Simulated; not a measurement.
CH7BN2S, SMILES `NBC(N)S`. Total charge 0; spin multiplicity 1.

```xyz
12

N     0.024    1.874    0.466
B    -0.477    0.757   -0.196
C     0.126   -0.674    0.059
N    -0.825   -1.743   -0.061
S     1.268   -0.842   -1.395
H    -0.286    2.809    0.266
H     0.759    1.832    1.152
H    -1.373    0.887   -0.978
H     0.758   -0.733    0.956
H    -1.723   -1.510    0.336
H    -0.492   -2.617    0.321
H     2.240   -0.041   -0.927
```

Problem. What are the harmonic wavenumbers in cm⁻¹ at PBE0-D4/def2-TZVP (finite differences of forces, unscaled)? (An estimate is asked.)

Solution. Computed: 110, 177, 198, 241, 274, 335, 436, 557, 590, 663, 744, 824, 901, 907, 986, 1111, 1155, 1159, 1237, 1321, 1440, 1641, 1650, 2622, 2699, 2999, 3556, 3617, 3653, 3715.

Problem. Is this a minimum?

Solution. Yes, all 30 modes are real.

Problem. Give the ideal-gas thermochemistry at 298.15 K and 1 bar (rigid rotor, harmonic oscillator; point group C1, symmetry number 1).

Solution. Zero-point energy 248.3 kJ/mol; H(298) − E = 269.7 kJ/mol; entropy 342.5 J/(mol·K), of which translation 165.0, rotation 112.1, vibration 65.4; G(298) − E = 167.6 kJ/mol.

Problem. And at 400, 500, 600, 800 and 1000 K?

Solution. 
```
T (K)  H − E (kJ/mol)  S (J/mol/K)  G − E (kJ/mol)
  400           282.6        379.3           130.8
  500           297.3        412.1            91.2
  600           313.8        442.1            48.5
  800           350.6        494.9           -45.3
 1000           391.5        540.4          -149.0
```

Wall-clock times of runs on this molecule (12 atoms): PBE0-D4/def2-TZVP relaxation, 43 s; PBE0-D4/def2-TZVP vibrational analysis, 2.5 min. They ran on 4 threads (processor not recorded). The program was a development build.
